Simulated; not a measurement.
Am4+, configuration [Rn] 5f5. All-electron calculation, scalar-relativistic Kohn-Sham, r2SCAN, spin-polarised, spherical densities, finite nucleus; open shells are filled with parallel spins first (spin-orbit coupling, left out, can overturn this in heavy ions); meta-GGA in the generalised Kohn-Sham scheme; Fermi nuclear charge, rms radius 5.9048 fm. Program: a radial shooting solver on a logarithmic mesh with Libxc functionals.

Local quantities along the radius. ELF = 1/(1 + alpha^2) is the electron localisation function; alpha = (tau - tau_W)/tau_unif compares the Pauli kinetic energy density with that of the uniform gas (summed over spins); -r V(r) is the screened charge that the Kohn-Sham potential of spin up presents (atomic units); r v_xc is r times the local exchange-correlation potential of spin up (hartree bohr, multiplicative part alone); s = |grad rho|/(2 (3 pi^2)^(1/3) rho^(4/3)) is the reduced gradient. tau is taken from the large components.

| r (bohr) | ELF | alpha | -r V(r) | r v_xc | s |
|---|---|---|---|---|---|
| 0.0006084 | 1.000 | 0.01683 | 94.66 | -0.1489 | 1.214 |
| 0.0007027 | 1.000 | 0.01771 | 94.59 | -0.1587 | 1.122 |
| 0.000818 | 1.000 | 0.01880 | 94.51 | -0.1707 | 1.036 |
| 0.0009447 | 1.000 | 0.02004 | 94.42 | -0.1837 | 0.9647 |
| 0.001091 | 1.000 | 0.02153 | 94.32 | -0.1985 | 0.9022 |
| 0.00126 | 0.999 | 0.02332 | 94.20 | -0.2150 | 0.8481 |
| 0.001467 | 0.999 | 0.02564 | 94.06 | -0.2346 | 0.7994 |
| 0.001694 | 0.999 | 0.02837 | 93.91 | -0.2551 | 0.7606 |
| 0.001956 | 0.999 | 0.03177 | 93.73 | -0.2776 | 0.7287 |
| 0.002259 | 0.999 | 0.03607 | 93.52 | -0.3021 | 0.7031 |
| 0.00263 | 0.998 | 0.04195 | 93.27 | -0.3301 | 0.6828 |
| 0.003038 | 0.998 | 0.04928 | 93.00 | -0.3586 | 0.6697 |
| 0.003508 | 0.997 | 0.05905 | 92.69 | -0.3890 | 0.6624 |
| 0.004052 | 0.995 | 0.07234 | 92.33 | -0.4210 | 0.6609 |
| 0.004717 | 0.992 | 0.09204 | 91.90 | -0.4565 | 0.6655 |
| 0.005447 | 0.986 | 0.1189 | 91.44 | -0.4919 | 0.6756 |
| 0.006291 | 0.976 | 0.1580 | 90.92 | -0.5291 | 0.6908 |
| 0.007265 | 0.955 | 0.2163 | 90.33 | -0.5681 | 0.7100 |
| 0.008458 | 0.912 | 0.3105 | 89.63 | -0.6084 | 0.7318 |
| 0.009768 | 0.834 | 0.4463 | 88.87 | -0.6337 | 0.7482 |
| 0.01128 | 0.707 | 0.6444 | 87.98 | -0.6222 | 0.7509 |
| 0.01303 | 0.548 | 0.9077 | 86.95 | -0.5745 | 0.7257 |
| 0.01505 | 0.413 | 1.193 | 85.84 | -0.5610 | 0.6589 |
| 0.01752 | 0.341 | 1.391 | 84.59 | -0.6203 | 0.5430 |
| 0.02023 | 0.349 | 1.364 | 83.29 | -0.6965 | 0.4189 |
| 0.02336 | 0.430 | 1.152 | 81.79 | -0.7314 | 0.3239 |
| 0.02698 | 0.555 | 0.8954 | 80.22 | -0.8589 | 0.2829 |
| 0.03141 | 0.676 | 0.6920 | 78.35 | -0.9642 | 0.2940 |
| 0.03628 | 0.738 | 0.5957 | 76.37 | -1.033 | 0.3382 |
| 0.04189 | 0.738 | 0.5965 | 74.20 | -1.075 | 0.3978 |
| 0.04838 | 0.665 | 0.7097 | 71.83 | -1.089 | 0.4538 |
| 0.05632 | 0.513 | 0.9740 | 69.07 | -1.044 | 0.4745 |
| 0.06505 | 0.380 | 1.277 | 66.29 | -1.024 | 0.4169 |
| 0.07512 | 0.356 | 1.346 | 63.30 | -0.9921 | 0.2961 |
| 0.08676 | 0.458 | 1.088 | 60.36 | -1.226 | 0.2085 |
| 0.101 | 0.619 | 0.7850 | 57.01 | -1.422 | 0.2161 |
| 0.1166 | 0.701 | 0.6526 | 53.63 | -1.527 | 0.2914 |
| 0.1347 | 0.670 | 0.7011 | 50.06 | -1.509 | 0.3900 |
| 0.1556 | 0.508 | 0.9845 | 46.34 | -1.382 | 0.4550 |
| 0.1811 | 0.326 | 1.438 | 42.33 | -1.254 | 0.3819 |
| 0.2092 | 0.347 | 1.373 | 38.67 | -1.350 | 0.2083 |
| 0.2416 | 0.538 | 0.9270 | 35.18 | -1.661 | 0.1530 |
| 0.279 | 0.690 | 0.6708 | 31.64 | -1.836 | 0.2286 |
| 0.3222 | 0.710 | 0.6391 | 28.18 | -1.838 | 0.3569 |
| 0.3751 | 0.591 | 0.8316 | 24.70 | -1.659 | 0.4981 |
| 0.4332 | 0.385 | 1.265 | 21.61 | -1.400 | 0.5500 |
| 0.5003 | 0.305 | 1.511 | 18.95 | -1.375 | 0.4229 |
| 0.5777 | 0.449 | 1.107 | 16.61 | -1.512 | 0.2918 |
| 0.6726 | 0.627 | 0.7720 | 14.37 | -1.696 | 0.3259 |
| 0.7768 | 0.629 | 0.7681 | 12.34 | -1.671 | 0.4309 |
| 0.8971 | 0.521 | 0.9593 | 10.54 | -1.577 | 0.5201 |
| 1.036 | 0.419 | 1.177 | 9.057 | -1.507 | 0.5402 |
| 1.206 | 0.431 | 1.150 | 7.814 | -1.471 | 0.5135 |
| 1.393 | 0.532 | 0.9371 | 6.898 | -1.445 | 0.5453 |
| 1.609 | 0.614 | 0.7930 | 6.195 | -1.385 | 0.6817 |
| 1.858 | 0.611 | 0.7985 | 5.626 | -1.231 | 0.9349 |
| 2.163 | 0.496 | 1.008 | 5.088 | -0.9320 | 1.385 |
| 2.498 | 0.294 | 1.551 | 4.800 | -0.7463 | 2.126 |
| 2.885 | 0.104 | 2.935 | 4.429 | -0.4145 | 3.479 |
| 3.331 | 0.021 | 6.840 | 4.329 | -0.3262 | 6.131 |
| 3.878 | 0.002 | 21.34 | 4.199 | -0.1987 | 12.26 |
| 4.479 | 0.000 | 80.88 | 4.101 | -0.1008 | 26.18 |
| 5.173 | 0.000 | 398.8 | 4.041 | -0.04107 | 62.56 |

On this mesh the ELF has minima near r = 0.018, 0.075, 0.18, 0.50, 1.0 bohr, which separate the shells, and maxima near 0.036 (0.74), 0.12 (0.70), 0.32 (0.71), 0.78 (0.63), 1.6 (0.61).

Self-consistent cycle (total energy in hartree, residual of the potential): 1: -30328.67574, 3e+01; 2: -30358.64030, 1e+01; 3: -30366.76526, 1e+00; 4: -30366.89695, 9e-01; 5: -30366.98015, 2e-01; 6: -30367.01766, 4e-02; 7: -30367.01929, 1e-03; 8: -30367.01928, 4e-04; 9: -30367.01929, 4e-05; 10: -30367.01929, 2e-05; 11: -30367.01929, 7e-07.

Cost: the calculation behind this needed 0.29 s of wall time on one thread of Arm Neoverse V2. The host was shared with other jobs, which can slow a run.
